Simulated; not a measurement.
Reaction (redistribution): `[BH2][Zn][F]` + `COB(O)O` → `OB(O)[O][Zn][F]` + `BC`

Program: an electronic-structure code. Geometries: PBE0-D4/def2-TZVP. ΔE: electronic, gas phase. CCSD(T)/CBS adds triple-zeta CCSD(T) − MP2 to the extrapolated MP2 energy (def2 sets, frozen cores). This one scheme is used for every species. Functionals use def2-TZVPP. Scalar relativity is left out up to krypton. One conformer a species, not always the lowest.

```csv
level,ΔE (kJ/mol)
CAM-B3LYP-D4,-124.0
BHLYP,-127.7
```

Problem. What does CCSD(T)/CBS give? (Estimate.)

Solution. The program gave: -137.3 kJ/mol. The listed levels differ from it by 13.3, 9.6 kJ/mol.

Largest T1 diagnostic among the species: 0.016.

Leaving LDA and LC-ωPBE aside and taking each functional with its dispersion term where it has one, the values, not all of them listed here, spread over 21.5 kJ/mol, from PBE-QIDH to BLYP-D4. From PBE to PBE0 (25 % exact exchange), in def2-TZVPP and without D4, ΔE moves by −6.8 kJ/mol. At CCSD(T), def2-SVP lies +4.9 kJ/mol from the extrapolated value and def2-TZVPP +1.7 kJ/mol.

CCSD(T)/CBS has its own doubt, a few kJ/mol, so smaller differences from it don't rank the levels.

Wall times of runs on species here (5 to 10 atoms): PBE0-D4/def2-TZVPP single point (4 runs), 1.3 to 4 s each; PBE0-D4/def2-TZVP vibrational analysis (4 runs), 37 s to 2.6 min each. They ran on 2 to 4 threads of Arm Neoverse V2 (where recorded). Some hosts were shared, so the times are rough. The program was a development build.
